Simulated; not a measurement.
Reactions of C₃H₉BO, SMILES `CB(C)CO`.

Computed with an electronic-structure code on PBE0-D4/def2-TZVP structures; ΔE is electronic, products minus reactants. CBS: MP2 limit from def2 TZ/QZ plus the TZ coupled-cluster correction, frozen cores. This one scheme is used for every species. Functionals use def2-TZVPP. B3LYP here is the variant with VWN-RPA as its local correlation; programs differ in this. For Ga, Se outer-core shells are correlated without core-valence functions, which leaves a few kJ/mol of doubt a bond. Scalar relativity is left out up to krypton. One conformer a species, not always the lowest.

```tsv
reaction	CCSD/CBS(def2) (kcal/mol)	MP2/CBS(def2) (kcal/mol)	PBE-D4 (kcal/mol)	B3LYP-D4 (kcal/mol)	CCSD(T)/CBS(def2) (kcal/mol)
`CB(C)CO` + `N[SiH2]C=O` → `N[SiH](C=O)CO` + `CBC`	4.0	4.0	5.0	4.2	4.1
`CB(C)CO` + `CB(N)O` → `CNB(C)O` + `CBCO`	21.8	22.9	21.4	21.0	21.9
`CB(C)CO` + CH₃NH₂ → `CNB(C)C` + CH₃OH	-32.3	-33.1	-31.7	-32.8	-32.5
`CB(C)CO` + `O[SiH]([SiH3])S` → `CO[SiH]([SiH3])S` + `CBCO`	23.4	24.9	23.0	21.5	23.6
`CB(C)CO` + `NCF` → `CC(N)F` + `CBCO`	7.1	7.7	8.2	7.8	7.3
`CB(C)CO` + HCl → `CB(C)CCl` + H₂O	-8.9	-11.2	-7.9	-7.8	-9.5
`CB(C)CO` + `[OH][Al]([OH])[Cl]` → `CBCO` + `C[O][Al]([OH])[Cl]`	26.4	28.4	26.2	24.6	26.8
`CB(C)CO` + CH₃SH → `CSB(C)C` + CH₃OH	-21.9	-24.2	-22.8	-22.3	-22.7
`CB(C)CO` + `[OH][GaH][SeH]` → `C[O][GaH][SeH]` + `CBCO`	26.3	28.1	26.0	24.7	26.6
`CB(C)CO` + `OCB(O)O` → 2 `CB(O)CO`	4.0	4.2	3.2	3.5	3.8
```

Largest T1 diagnostic: 0.014, for `N[SiH2]C=O`.

Wall-clock times of runs on species here (2 to 15 atoms): PBE-D4/def2-TZVPP single point (25 runs), 0.25 to 14 s each on 2 to 4 threads, plus one NVIDIA H100 GPU for one of the runs; PBE0-D4/def2-TZVP vibrational analysis (19 runs), 0.8 s to 10 min each on 2 to 4 threads. They ran on various AMD EPYC, Arm Neoverse and Intel Xeon processors (where recorded). Some hosts and some GPUs were shared with other jobs. The program was a development build.
